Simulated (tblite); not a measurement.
Q: Write a Z-matrix for `C/C=P\N(CC)CC` as optimised with GFN2-xTB.

A: 
Z-matrix in Å and degrees, rows numbered from 1:
```
C 
C   1  1.4883
P   2  1.6751  1  129.04
N   3  1.7312  2  101.79  1     1.77
C   4  1.4557  3  115.93  2  -142.96
C   5  1.5214  4  110.27  3    55.54
C   4  1.4509  3  116.32  2    78.27
C   7  1.5289  4  114.68  3    75.26
H   1  1.0876  2  110.46  3    14.43
H   1  1.0906  2  109.80  3   134.89
H   1  1.0924  2  111.22  3  -106.39
H   2  1.0834  1  115.95  3   178.05
H   5  1.0959  4  106.86  3   174.56
H   5  1.0986  4  112.82  3   -67.19
H   6  1.0897  5  110.19  4   -66.70
H   6  1.0875  5  109.94  4    52.75
H   6  1.0873  5  110.35  4   173.15
H   7  1.0968  4  107.95  3  -162.30
H   7  1.0927  4  107.53  3   -45.82
H   8  1.0871  7  111.14  4    65.30
H   8  1.0871  7  109.91  4  -174.48
H   8  1.0893  7  109.58  4   -54.93
```

N4 (nitrogen bonded to 2 C and P) is pyramidal (angles 116.3°, 115.9° and 114.4°, sum 346.6°, 0.33 Å off the plane of its three neighbours). The C–C distances run from 1.488 Å (C1–C2, drawn single) to 1.529 Å (C7–C8, drawn single), a spread of 0.041 Å. Of the pairs four or more bonds apart, N4···H9 is among the closest relative to their van der Waals radii: 2.49 Å, 90 % of the sum of Bondi's values.

Computed geometry: GFN2-xTB, gas phase.

Point group: C1 (no symmetry element, even within 0.4 Å). Its GFN2-xTB frequencies are all real (lowest 51 cm⁻¹). One conformer, not necessarily the lowest (C2–P3–N4–C5 -143°, P3–N4–C5–C6 56°, P3–N4–C7–C8 75°). 3 starts were optimised and ended at 0.00, 1.07 and 2.02 kcal/mol (GFN2-xTB); the lowest of these is shown.

Wall times with 22 atoms in the input: GFN2-xTB harmonic vibrations run, 0.75 s; GFN2-xTB geometry optimisation, 1.1 s. They ran on one thread of Arm Neoverse V2. Each time covers all that its run computed. The hosts were shared with other jobs.
